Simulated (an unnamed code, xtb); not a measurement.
One start relaxed at several levels (xtb for GFN2-xTB, else the unnamed code in def2-TZVP with def2 ECPs; the unnamed code runs restricted): HfF4 (intended: SMILES [F][Hf]([F])([F])[F]), all coordinates scaled by 1.25.

```xyz
5

Hf    -0.0003     0.0008     0.0003
F     -1.5109     0.4017    -1.6550
F      1.7279     1.4706    -0.1753
F      0.7910    -2.1243    -0.1950
F     -1.0078     0.2510     2.0249
```
Charge 0, spin multiplicity 1.

Bonds are judged by distance (1.2 times the sum of covalent radii, 1.32 for bridging hydrogen, 1.5 where pieces are held stiffly; atoms across a flat four-ring of two O, N, S or halogen bridges, and doubly bridged s-block atoms, are not joined).

```tsv
level	first stationary point	lowering from it (kcal/mol)	final structure	point group	F–Hf bonds (Å)	lowest mode (cm⁻¹)	rough cost (core-s, shared machine)
GFN2-xTB	minimum	0.0	same bonds	Td	1.821	120	-
PBE	minimum	0.0	same bonds	Td	1.912	159	50
PBE0	minimum	0.0	same bonds	Td	1.897	165	90
```

Spin–orbit coupling is left out, which matters for heavy atoms.
